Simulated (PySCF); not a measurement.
A PySCF script (with the pyscf-properties extension) for the NMR shieldings of `c1ccc(/C=C\O[SiH3])s1`, C$_{6}$H$_{8}$OSSi, on a GFN2-xTB geometry:

```python
import basis_set_exchange as bse
import numpy as np
from pyscf import gto, dft
from pyscf.prop import nmr

atoms = """
Si    3.110303    1.078095    1.033812
O     1.745886    0.351708    0.516992
C     1.528473   -0.758772   -0.205276
C     0.294604   -1.187407   -0.498183
C    -0.916175   -0.536931   -0.092222
C    -2.201054   -0.929487   -0.368792
C    -3.172624   -0.068735    0.173768
C    -2.623520    0.969921    0.857618
S    -0.905274    0.919644    0.854301
H     3.867800    0.165514    1.893964
H     3.948511    1.446509   -0.109970
H     2.520843    2.205873    1.730261
H     2.403204   -1.299247   -0.545367
H     0.183249   -2.087148   -1.083923
H    -2.432199   -1.809290   -0.942995
H    -4.232059   -0.216504    0.059683
H    -3.126966    1.768287    1.365881
"""
names = dict.fromkeys(["Si", "O", "C", "S", "H"], "pcSseg-1")
basis = {el: gto.basis.parse(bse.get_basis(n, elements=[el], fmt="nwchem")) for el, n in names.items()}
mol = gto.M(atom=atoms, basis=basis, charge=0, verbose=0)
mf = dft.RKS(mol, xc="PBE0")
mf.grids.level = 2
mf.grids.alignment = dft.numint.BLKSIZE   # the property module wants whole blocks of grid points
mf.conv_tol = 1e-9
mf.kernel()

calc = nmr.RKS(mf)   # GIAO
C = mf.mo_coeff
Co = C[:, mf.mo_occ > 0]
resp = mf.gen_response(singlet=True, hermi=2)
def vind(x):   # induced exchange potential for any number of trial vectors
    d = np.einsum("pi,xij,qj->xpq", C, 2 * x.reshape(-1, C.shape[1], Co.shape[1]), Co, optimize=True)
    return np.einsum("xpq,pi,qj->xij", resp(d - d.transpose(0, 2, 1)), C, Co, optimize=True).ravel()
mo1, _ = nmr.rhf.solve_mo1(calc, with_cphf=vind)
sigma = calc.kernel(mo1)
for i, s in enumerate(sigma):   # ppm
    print("%2d %-2s %9.2f" % (i, mol.atom_pure_symbol(i), np.trace(s) / 3))
```

Problem. Give the expected output.

Solution. 
```
 0 Si    387.09
 1 O     234.87
 2 C      43.21
 3 C      72.92
 4 C      39.93
 5 C      59.63
 6 C      57.17
 7 C      52.90
 8 S     267.82
 9 H      26.59
10 H      26.58
11 H      26.49
12 H      25.19
13 H      25.39
14 H      24.65
15 H      24.59
16 H      24.62
```

These numbers come from an equivalent density-fitted implementation of the same equations, which agrees with the script to about 0.01 ppm for H and up to a few tenths of a ppm for heavy atoms, so last digits may differ.

Problem. Turn these shieldings into chemical shifts. Shifts are taken against calculated references (same method and geometry level): 29Si (σ = 349.16 ppm), 13C (σ = 186.93 ppm), 1H (σ = 31.72 ppm) vs TMS; 17O (σ = 336.08 ppm) against H2O; 33S (σ = 503.73 ppm) vs CS2.

Solution. Averaging equivalent atoms: Si 0: -37.9; O 1: 101.2; C 4: 147.0; C 2: 143.7; C 7: 134.0; C 6: 129.8; C 5: 127.3; C 3: 114.0; S 8: 236; H 15: 7.13; H 16: 7.09; H 14: 7.07; H 12: 6.52; H 13: 6.33; H 9/10/11: 5.16 ppm. Experimental scales use liquid or dissolved standards, which lie at an offset from isolated H2O (liquid H2O: subtract about 36 ppm).

Size and cost of the density-fitted run: 207 basis functions, 85 s wall time on 1 thread of an Arm Neoverse N1, shared host; peak memory 0.93 GiB.
